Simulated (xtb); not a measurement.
silane (H4Si), singlet, geometry from GFN2-xTB.

Here is a job for xtb.
```
$ xtb mol.xyz --gfn 2 --hess --json

# file mol.xyz
5

Si    -0.00000000     0.00000000    -0.00000000
H      0.85687118     0.83207387     0.84090169
H     -0.85685565    -0.82713035     0.84578045
H     -0.82961346     0.85438800    -0.84584481
H      0.82959793    -0.85933152    -0.84083733
```

Q: What dipole moment does GFN2-xTB in xtb give?

A: 0.00 D

Q: Estimate the zero-point energy that GFN2-xTB returns for this input.

A: 18.8 kcal/mol

Q: Predict the HOMO-LUMO gap from GFN2-xTB.

A: 6.71 eV

Q: Estimate the total energy that GFN2-xTB returns for this input.

A: -3.7639 Eh

Q: Predict the harmonic frequencies (imaginary ones negative) from GFN2-xTB.

A: 792, 792, 792, 804, 804, 2293, 2293, 2293, 2294 cm⁻¹
